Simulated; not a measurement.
Consider the cleavage of the B–Zn bond: `[BH2][Zn][F]` + `C=C=CN` → `BNC=C=C` + `[F][ZnH]`.

Isolated molecules relaxed with PBE0-D4/def2-TZVP; ΔE leaves out vibrations. CCSD(T)/CBS is the MP2 limit (def2-TZVPP, def2-QZVPP) plus CCSD(T) − MP2 in def2-TZVPP, frozen cores. Functionals use def2-TZVPP. Scalar relativity is left out up to krypton. Each species was taken in one conformer, which may not be the lowest.

CCSD(T)/CBS gives -167.0 kJ/mol.

Question: Another level gave -164.6 kJ/mol. Which?
A. r2SCAN0-D4/def2-TZVPP
B. revPBE/def2-TZVPP
C. PBE/def2-TZVPP
D. LDA (SPW92)/def2-TZVPP

Answer: C. PBE -164.6, r2SCAN0-D4 -171.4, LDA (SPW92) -183.0, revPBE -158.0 kJ/mol.

Largest T1 diagnostic among the species: 0.018.

The D4 term adds −3.3 kJ/mol with B3LYP and −1.8 kJ/mol with PBE0; it sums over pairs of atoms, weighted by their polarisabilities, and B3LYP, whose exchange is more repulsive, gets the larger term. From BLYP to BHLYP (50 % exact exchange), in def2-TZVPP and without D4, ΔE moves by −6.0 kJ/mol. Leaving LDA and LC-ωPBE aside and taking each functional with its dispersion term where it has one, the values, not all of them listed here, spread over 8.9 kJ/mol, from CAM-B3LYP-D4 to revPBE-D4. LDA lies −18.5 kJ/mol from PBE without D4.

B3LYP here is the variant with VWN-RPA as its local correlation; programs differ in this.

Wall times of runs on species here (3 to 11 atoms): revPBE-D4/def2-TZVPP single point (4 runs), 0.76 to 3 s each; PBE0-D4/def2-TZVPP single point (4 runs), 0.81 to 3.7 s each; PBE0-D4/def2-TZVP relaxation (4 runs), 4.9 to 41 s each; CCSD(T)/def2-TZVPP single point (2 runs), 61 s to 9.9 min each. They ran on 2 threads of various AMD EPYC and Arm Neoverse processors. The hosts were shared with other jobs. The program was a development build.
